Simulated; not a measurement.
The numbers below are computed, except where a source is named.
Task: All-electron atom: Lr27+ in [Xe] 4f14 5d7 7s1 (not the ground configuration). Code: a radial shooting solver on a logarithmic mesh with Libxc functionals. Model: scalar-relativistic Kohn-Sham, BLYP, spin-polarised, spherical densities, point nucleus; open shells are filled with parallel spins first (spin-orbit coupling, left out, can overturn this in heavy ions). Some entries of the table are withheld. Estimate them.

| orbital | occ. | eigenvalue (hartree) | r(max) (bohr) | <r^2> (bohr^2) |
|---|---|---|---|---|
| 1s up | 1 | -5700.539 | 0.006451 | 0.0001855 |
| 1s down | 1 | -5700.535 | 0.006451 | 0.0001855 |
| 2s up | 1 | -1137.803 | 0.04001 | 0.002731 |
| 2s down | 1 | -1137.761 | 0.04001 | 0.002731 |
| 2p up | 3 | -903.5865 | 0.03566 | 0.002641 |
| 2p down | 3 | -903.5484 | 0.03566 | 0.002641 |
| 3s up | 1 | -317.6460 | 0.1144 | 0.01758 |
| 3s down | 1 | -317.6254 | 0.1144 | 0.01758 |
| 3p up | 3 | -254.3176 | 0.1205 | 0.01997 |
| 3p down | 3 | -254.2958 | 0.1205 | 0.01997 |
| 3d up | 5 | -209.5945 | 0.09916 | 0.01682 |
| 3d down | 5 | -209.5612 | 0.09917 | 0.01682 |
| 4s up | 1 | -105.5938 | 0.2532 | 0.07885 |
| 4s down | 1 | -105.5531 | 0.2533 | 0.07885 |
| 4p up | 3 | -84.93629 | 0.2768 | 0.09555 |
| 4p down | 3 | -84.89897 | 0.2769 | 0.09552 |
| 4d up | 5 | -67.83280 | 0.2788 | 0.1025 |
| 4d down | 5 | -67.78886 | 0.2789 | 0.1024 |
| 4f up | 7 | -50.99459 | 0.2364 | 0.09412 |
| 4f down | 7 | -50.94996 | 0.2364 | 0.09397 |
| 5s up | 1 | (1) | 0.5052 | 0.2978 |
| 5s down | 1 | (2) | 0.5045 | 0.2970 |
| 5p up | 3 | -36.90776 | 0.5628 | 0.3697 |
| 5p down | 3 | -36.72473 | 0.5620 | 0.3695 |
| 5d up | 5 | (3) | 0.6086 | 0.4402 |
| 5d down | 2 | (4) | 0.6080 | 0.4415 |
| 7s up | 1 | -15.01051 | 1.475 | (5) |
| 7s down | 0 | -14.79427 | 1.470 | (6) |

Result: 
(1) 5s up eigenvalue (hartree): -44.07225
(2) 5s down eigenvalue (hartree): -43.91251
(3) 5d up eigenvalue (hartree): -30.36072
(4) 5d down eigenvalue (hartree): -30.17600
(5) 7s up <r^2> (bohr^2): 2.172
(6) 7s down <r^2> (bohr^2): 2.160

Run time: the calculation behind this took 0.35 s on one thread (processor not recorded).
